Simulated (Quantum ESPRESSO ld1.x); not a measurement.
Question: These are the eigenvalues of the occupied orbitals of an atom or ion with whole-number occupations (hartree). Method: Dirac Kohn-Sham, PBEsol, spin-unpolarised, spherical densities, point nucleus; computed with ld1.x of Quantum ESPRESSO 7.5.

orbital  eigenvalue
1s1/2      -5290.86
2s1/2      -1062.75
2p1/2      -1028.83
2p3/2      -813.455
3s1/2      -312.343
3p1/2      -297.075
3p3/2      -246.112
3d3/2      -223.069
3d5/2      -213.260
4s1/2      -118.413
4p1/2      -111.373
4p3/2      -97.0865
4d3/2      -86.2476
4d5/2      -83.6543
4f5/2      -69.4797
4f7/2      -68.7308

Which element is it, and in what charge state? The configuration may be excited. Open shells, if any, are shared by 2j + 1.

Answer: Z = 100, fermium, charge +40: Fm40+ in [Kr] 4d10 4f14. The list shows which subshells hold electrons but not how many an open one holds; the 1s level, -5290.9 hartree, gives Z - s = 102.9 by -(Z - s)^2/2, which with screening and relativity narrows Z to a few neighbours, and the depths of the outer levels then fix element, charge and occupations together.

Run time: the calculation behind this needed 0.66 s on one thread (processor not recorded).
